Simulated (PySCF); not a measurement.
Constitutional and geometric isomers with formula CH4S3. All species are isolated molecules in the gas phase. One relaxed conformer stands for each flexible species; it need not be the lowest. Strings in code marks are SMILES.

Method: ωB97X-D3(BJ)/def2-TZVP // B3LYP-D3(BJ)/def2-TZVP in PySCF. Excitations are Tamm–Dancoff values on a coarser integration grid. The basis has no diffuse functions, so Rydberg states are missing or too high.

```json
[
 {"species": "`SC(S)S`", "HOMO (eV)": "-8.99", "T1 excitation (TDA) (eV)": "4.19"},
 {"species": "`SCSS`", "HOMO (eV)": "-9.34", "T1 excitation (TDA) (eV)": "4.29"},
 {"species": "`CSSS` (C–S–S–S torsion 83°, S–S–S–H torsion -91°)", "HOMO (eV)": "-9.35", "T1 excitation (TDA) (eV)": "4.05"}
]
```
